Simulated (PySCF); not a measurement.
## Two-component Hartree-Fock for Es⁵⁷⁺ (einsteinium, charge +57)

Start: [Kr] 4d6; 4d3/2 filled at m_j = -3/2, -1/2, +1/2, +3/2; 4d5/2 filled at m_j = +3/2, +5/2. Calculated with PySCF 2.14 in an uncontracted even-tempered set (16 s from 9.6 bohr⁻², ratio 2.8; 14 p from 12 bohr⁻², ratio 2.8; 9 d from 12 bohr⁻², ratio 2.8; 3 f from 49 bohr⁻², ratio 3): generalised Hartree-Fock with the X2C-1e Hamiltonian and a Gaussian nucleus; one run each with spin-orbit coupling (SO) switched off, then screened by Boettger's factors.

```json
{"spinor shell": "1s1/2", "electrons": "2", "ε, spin-free (eV)": "-142482.0", "ε, screened SO (eV)": "-142349.3", "weight of nominal j (screened SO)": "1.000", "rms radius, screened SO (bohr)": "0.0136"}
{"spinor shell": "2s1/2", "electrons": "2", "ε, spin-free (eV)": "-30135.0", "ε, screened SO (eV)": "-30089.9", "weight of nominal j (screened SO)": "1.000", "rms radius, screened SO (bohr)": "0.0552"}
{"spinor shell": "2p1/2", "electrons": "2", "ε, spin-free (eV)": "-25023.7", "ε, screened SO (eV)": "-29179.4", "weight of nominal j (screened SO)": "1.000", "rms radius, screened SO (bohr)": "0.0459"}
{"spinor shell": "2p3/2", "electrons": "4", "ε, spin-free (eV)": "-25023.7", "ε, screened SO (eV)": "-23628.6", "weight of nominal j (screened SO)": "1.000", "rms radius, screened SO (bohr)": "0.0564"}
{"spinor shell": "3s1/2", "electrons": "2", "ε, spin-free (eV)": "-10116.1", "ε, screened SO (eV)": "-10099.3", "weight of nominal j (screened SO)": "1.000", "rms radius, screened SO (bohr)": "0.140"}
{"spinor shell": "3p1/2", "electrons": "2", "ε, spin-free (eV)": "-8690.5", "ε, screened SO (eV)": "-9691.0", "weight of nominal j (screened SO)": "1.000", "rms radius, screened SO (bohr)": "0.132"}
{"spinor shell": "3p3/2", "electrons": "4", "ε, spin-free (eV)": "-8690.5", "ε, screened SO (eV)": "-8338.2", "weight of nominal j (screened SO)": "1.000", "rms radius, screened SO (bohr)": "0.152"}
{"spinor shell": "3d3/2", "electrons": "4", "ε, spin-free (eV)": "-7576.7", "ε, screened SO (eV)": "-7731.5", "weight of nominal j (screened SO)": "1.000", "rms radius, screened SO (bohr)": "0.131"}
{"spinor shell": "3d5/2", "electrons": "6", "ε, spin-free (eV)": "-7576.7", "ε, screened SO (eV)": "-7460.6", "weight of nominal j (screened SO)": "1.000", "rms radius, screened SO (bohr)": "0.136"}
{"spinor shell": "4s1/2", "electrons": "2", "ε, spin-free (eV)": "-4596.0", "ε, screened SO (eV)": "-4589.5", "weight of nominal j (screened SO)": "1.000", "rms radius, screened SO (bohr)": "0.292"}
{"spinor shell": "4p1/2", "electrons": "2", "ε, spin-free (eV)": "-4078.8", "ε, screened SO (eV)": "-4419.8", "weight of nominal j (screened SO)": "1.000", "rms radius, screened SO (bohr)": "0.286"}
{"spinor shell": "4p3/2", "electrons": "4", "ε, spin-free (eV)": "-4078.8", "ε, screened SO (eV)": "-3955.6", "weight of nominal j (screened SO)": "1.000", "rms radius, screened SO (bohr)": "0.321"}
{"spinor shell": "4d3/2", "electrons": "4", "ε, spin-free (eV)": "-3658.0", "ε, screened SO (eV)": "-3703.0", "weight of nominal j (screened SO)": "0.998", "rms radius, screened SO (bohr)": "0.302"}
{"spinor shell": "4d5/2", "electrons": "2", "ε, spin-free (eV)": "-3658.0", "ε, screened SO (eV)": "-3615.9", "weight of nominal j (screened SO)": "0.998", "rms radius, screened SO (bohr)": "0.311"}
```

```csv
quantity,spin-free,screened SO
E (hartree),-31278.58198,-31426.65884
M_J,4,4
⟨J²⟩,20.000,20.002
⟨L²⟩,6.000,14.016
⟨S²⟩,6.000,2.913
```

Each row is a mean over spinors that exchange with the open shell spreads, by up to 29.136 eV (4p3/2).

Breit and QED terms are absent; they matter most for the inner s and p1/2 levels.

Densities and radii are taken from the X2C orbitals without a picture-change correction, which distorts them close to the nucleus.

Without spin-orbit coupling the j labels of p, d and f shells carry no meaning; the spin-free column gives the mean over the occupied spinors of each nl shell.

Of two timed runs behind this, the shorter took 11 s of wall time and the longer 26 s, on one thread of Arm Neoverse N1. The hosts were shared with other jobs. Work shared with other runs, such as the integrals, isn't counted.
